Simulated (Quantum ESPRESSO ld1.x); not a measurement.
The numbers below are computed, except where a source is named.
Np17+, 76 electrons, occupied as [Xe] 4f14 5d8. Code: ld1.x of Quantum ESPRESSO 7.5. Model: Dirac Kohn-Sham, LDA (Slater exchange, Perdew-Zunger correlation), spin-unpolarised, spherical densities, point nucleus; open shells are shared between the two j in proportion to 2j + 1.

Normalised radial functions P(r) = r R(r) (large component), r in bohr:

r           4f5/2    5s1/2    5d3/2
0.0008051  0.0000   0.1382   0.0001
0.001057   0.0000   0.1637   0.0001
0.001387   0.0000   0.1921   0.0002
0.001806   0.0000   0.2214   0.0003
0.002371   0.0000   0.2518   0.0006
0.003087   0.0000   0.2784   0.0010
0.004052   0.0000   0.2981   0.0019
0.005276   0.0001   0.3027   0.0035
0.006925   0.0001   0.2831   0.0066
0.00909    0.0003   0.2278   0.0125
0.01184    0.0009   0.1304   0.0231
0.01554    0.0022  -0.0173   0.0429
0.02023    0.0054  -0.1931   0.0764
0.02655    0.0133  -0.3657   0.1336
0.03485    0.0318  -0.4539   0.2213
0.04538    0.0711  -0.3724   0.3357
0.05957    0.1543  -0.0712   0.4629
0.07757    0.3057   0.3461   0.5407
0.1018     0.5666   0.6334   0.4806
0.1336     0.9416   0.4487   0.1945
0.174      1.3595  -0.2077  -0.2673
0.2284     1.7008  -0.8458  -0.6924
0.2974     1.7757  -0.7193  -0.7086
0.3904     1.5117   0.2744  -0.1462
0.5083     1.0270   1.2803   0.6940
0.6672     0.5185   1.4938   1.2820
0.8758     0.1830   0.9411   1.2208
1.14       0.0431   0.3503   0.7299
1.497      0.0054   0.0671   0.2562
1.949      0.0003   0.0063   0.0503
2.558      0.0000   0.0002   0.0042

4f5/2: eigenvalue -722.43 eV, 0 radial nodes, <r> = 0.342 bohr, 90 % of the charge inside 0.529 bohr. 5s1/2: eigenvalue -633.53 eV, 4 radial nodes at r = 0.0151, 0.0625, 0.162, 0.367 bohr, <r> = 0.641 bohr, 90 % of the charge inside 0.901 bohr. 5d3/2: eigenvalue -407.75 eV, 2 radial nodes at r = 0.151, 0.410 bohr, <r> = 0.788 bohr, 90 % of the charge inside 1.13 bohr.

Run time: the calculation behind this took 1.4 s of wall time on one thread (processor not recorded).
